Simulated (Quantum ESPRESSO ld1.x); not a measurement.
Hg IX, 72 electrons, occupied as [Xe] 4f14 5d4. All-electron calculation, Dirac Kohn-Sham, PBE, spin-unpolarised, spherical densities, point nucleus; open shells are shared between the two j in proportion to 2j + 1. Program: ld1.x of Quantum ESPRESSO 7.5.

Normalised radial functions P(r) = r R(r) (large component), r in bohr:

```
   r/bohr * 5p3/2 (the largest magnitude, 1.15, reaches the edge; | marks zero)
 0.002504                             *
 0.003313                             *
 0.004383                             |*
 0.005753                             |*
 0.007612                             |*
  0.01007                             | *
  0.01322                             |  *
  0.01749                             |    *
  0.02314                             |     *
  0.03038                             |      *
  0.04019                             |      *
  0.05318                             |     *
  0.06981                             |*
  0.09236                        *    |
   0.1222                   *         |
   0.1604                    *        |
   0.2122                             *
   0.2808                             |           *
   0.3686                             |              *
   0.4877                             |   *
   0.6453              *              |
    0.847  *                          |
    1.121    *                        |
    1.483               *             |
    1.946                        *    |
    2.575                            *|
    3.407                             *
```

5p3/2: eigenvalue -183.03 eV, 3 radial nodes at r = 0.0741, 0.212, 0.516 bohr, <r> = 1.01 bohr, 90 % of the charge inside 1.45 bohr.

Timing: the run behind this took 1.3 s of wall time on one thread (processor not recorded).
